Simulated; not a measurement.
The numbers below are computed, except where a source is named.
Minus the highest occupied eigenvalue as an estimate of the ionisation energy, B to B4+. The LB94 potential has the -1/r tail that LDA and GGA lack but no energy functional. Level of theory: scalar-relativistic Kohn-Sham, LB94 model potential, spin-polarised, spherical densities, finite nucleus; open shells are filled with parallel spins first; Fermi nuclear charge, rms radius 2.406 fm (a radial shooting solver on a logarithmic mesh with Libxc functionals).

species,configuration,HOMO,-e(HOMO) (eV),<r> (bohr),"IE, NIST (eV)",kind
B,[He] 2s2 2p1,2p up,8.049,2.13,8.298,exp.
B+,[He] 2s2,2s,24.072,1.78,25.155,exp.
B2+,[He] 2s1,2s up,37.505,1.63,37.931,exp.
B3+,[He],1s,251.62,0.326,259.37,theory
B4+,1s1,1s up,329.54,0.302,340.23,theory

Reference values: NIST Atomic Spectra Database (exp. = measured, semi-emp. = semi-empirical, theory = theoretical value adopted there). Open shells are spherical and high-spin; term and fine-structure splittings are not resolved.

Cost: 5 timed runs behind this needed 0.03 to 3.6 s of wall time each (median 0.05 s), on one thread (processor not recorded).
